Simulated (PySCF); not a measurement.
Compound: C₃H₇S₃Si (doublet state).
Cartesian coordinates in Å at the GFN2-xTB level; atoms count from 1:
```xyz
14
C3H7S3Si angstrom
Si     2.608   -0.706    0.280
S      1.786    1.195    0.844
C      0.049    0.676    0.835
C     -0.639    1.076   -0.448
S     -2.260    0.233   -0.539
C     -1.900   -1.018    0.738
S     -0.094   -1.150    0.975
H      2.403   -0.971   -1.137
H      3.988   -0.676    0.725
H     -0.440    1.125    1.703
H     -0.050    0.768   -1.314
H     -0.812    2.151   -0.491
H     -2.361   -0.722    1.679
H     -2.278   -1.981    0.410
```

The hyperfine couplings belong to this conformer and change with its torsions.

The species is `[SiH2]S[C@H]1CSCS1` [radical].

Computed, not measured: PySCF, UKS B3LYP, pcH-1 on C H S Si, non-relativistic, mean-field spin-orbit, GIAO. Geometry: GFN2-xTB, one conformer, isolated molecule. A GFN2-xTB geometry isn't a minimum of the functional, and hyperfine couplings can be far from their values at a DFT geometry, by a factor of two or more for some ions and for spin on atoms past the first row. The SCF solution wasn't tested for stability.

Mulliken spin populations: Si1 +0.773, S2 +0.071, C3 +0.001, C4 +0.003, S5 +0.006, C6 +0.043, S7 +0.063, H8 +0.027, H9 +0.011, H10 -0.001, H11 +0.001, H12 0.000, H13 +0.005, H14 -0.001.

What dipolar couplings does the calculation give for H10, H11, H12, H13, H14?

```json
{"atom": "H10", "position": "3 bonds from Si1", "distance from Si1 (Å)": "3.83", "T1 (MHz)": "-1.98", "T2": "-0.57", "T3": "2.55"}
{"atom": "H11", "position": "4 bonds from Si1", "distance from Si1 (Å)": "3.43", "T1 (MHz)": "-1.27", "T2": "-0.85", "T3": "2.12"}
{"atom": "H12", "position": "4 bonds from Si1", "distance from Si1 (Å)": "4.52", "T1 (MHz)": "-1.23", "T2": "-0.16", "T3": "1.39"}
{"atom": "H13", "position": "5 bonds from Si1", "distance from Si1 (Å)": "5.16", "T1 (MHz)": "-2.62", "T2": "0.09", "T3": "2.54"}
{"atom": "H14", "position": "5 bonds from Si1", "distance from Si1 (Å)": "5.05", "T1 (MHz)": "-2.86", "T2": "-1.38", "T3": "4.24"}
```

Estimate them with point dipoles: put each population ρk at its nucleus, leave out the nucleus itself and the atom bound to it, and sum T = Σ [ρk/(2S)]·C·(3 n nᵀ − 1)/r³ with C = μ0 gₑ μB g_N μN/(4π h) = 79.06 MHz Å³.

| atom | T1 (MHz) | T2 | T3 | T3, computed | difference in T3 (%) |
| --- | --- | --- | --- | --- | --- |
| H10 | -1.97 | -0.69 | 2.66 | 2.55 | +5 |
| H11 | -1.86 | -1.43 | 3.29 | 2.12 | +56 |
| H12 | -1.02 | -0.66 | 1.69 | 1.39 | +21 |
| H13 | -0.89 | -0.78 | 1.68 | 2.54 | -34 |
| H14 | -0.89 | -0.74 | 1.64 | 4.24 | -61 |

In T3 the estimate is closest for H10 (+5 %, 3.83 Å from Si1) and worst for H14 (-61 %, 5.05 Å).

If all the spin sat on Si1, T∥ = 2C/r³. What distance does the computed T3 of H13 then imply?

r = (2 × 79.06/2.54)^(1/3) = 3.96 Å, against 5.16 Å in the structure.

Hardware: Arm Neoverse V2, one thread, on a shared host. Cost: 2.1 min of wall time (with the writing of density and orbital grids), 0.99 GiB resident at most.
